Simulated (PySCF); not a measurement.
## Dipole moment and polarisability of TiF4(dme)

Compound: TiF4(dme), C₄H₁₀F₄O₂Ti (singlet state).
Structure used (PBE0-D3(BJ)/def2-SVP), in Å, numbered top down from 1:
```
atom  x, y, z in Å
Ti1   -1.3117   -1.2394   -0.0205
F2    -0.9759   -0.9265    1.7073
F3    -0.9507   -0.8916   -1.7363
O4     0.9658   -0.9889    0.0079
C5     1.6796   -1.5420   -1.0809
C6     1.3135    0.3350    0.3712
C7     0.3938    1.3126   -0.3336
O8    -0.9517    1.0189   -0.0023
C9    -1.4918    1.7377    1.0904
H10    2.7537   -1.5832   -0.8373
H11    1.5166   -0.9719   -2.0085
H12    1.2964   -2.5597   -1.2210
H13    1.1868    0.3995    1.4616
H14    2.3699    0.5341    0.1263
H15    0.6363    2.3533   -0.0621
H16    0.4745    1.2056   -1.4249
H17   -1.4897    2.8157    0.8616
H18   -0.9392    1.5403    2.0219
H19   -2.5246    1.3904    1.2135
F20   -3.0297   -0.9558   -0.0011
F21   -1.1089   -2.9681   -0.0628
```

Level: CAM-B3LYP/def2-SVPD (PySCF), static field, nuclei fixed, core orbitals frozen in the response. The polarisability tensor in these axes (au):

```
x   94.05 -1.73 -5.51
y   -1.73 94.00  5.93
z   -5.51  5.93 83.95
```

Task: Diagonalise the tensor; give its mean and Δα, where Δα² is half the sum of the squared differences of the eigenvalues.

Result: Principal values 79.83, 92.30 and 99.87 au; mean 90.66 au = 13.43 Å³ = 14.95 × 10⁻⁴⁰ C²·m²/J; Δα = 17.53 au (19 % of the mean).

Task: What is the dipole moment, and where does it point?

Result: (5.01, 4.79, 0.09) D, 6.94 D in size, pointing from the negative to the positive side. Measured along this direction, the outermost atoms are F21 and F20 at the negative end and H15 and H14 at the positive end.

Task: What would n − 1 = 2πNα be for an ideal gas of these molecules at 350 K and 1 atm, electronic part alone?

Result: N = p/kT = 2.0968 × 10¹⁹ cm⁻³, so n − 1 = 2π × N × 13.43 × 10⁻²⁴ cm³ = 1770 × 10⁻⁶ at long wavelengths.

Task: What depolarisation ratio follows for Rayleigh scattering of linearly polarised light, taking the static tensor?

Result: ρ = 3Δα²/(45ᾱ² + 4Δα²) = 921.4/(369889 + 1228.5) = 0.00248.

Task: Give the eigenvalues of the traceless quadrupole moment Θ = ½Σq(3rr − r²1), origin at the centre of nuclear charge.

Result: -12.71, 3.21, 9.51 D·Å. The values depend on the origin, since the dipole doesn't vanish. The electronic extent ⟨r²⟩ about the same centre is 1831 bohr², a root-mean-square distance of 2.18 Å for the 108 electrons.

Geometry: PBE0-D3(BJ)/def2-SVP; no solvent, vibrations or thermal averaging.

Cost: the TDDFT CAM-B3LYP/def2-SVPD run behind this (21 atoms in its input) took 2.2 min of wall time on 2 threads of Intel Xeon Platinum 8559C, with a peak memory of 2.6 GiB. The host was shared with other jobs.
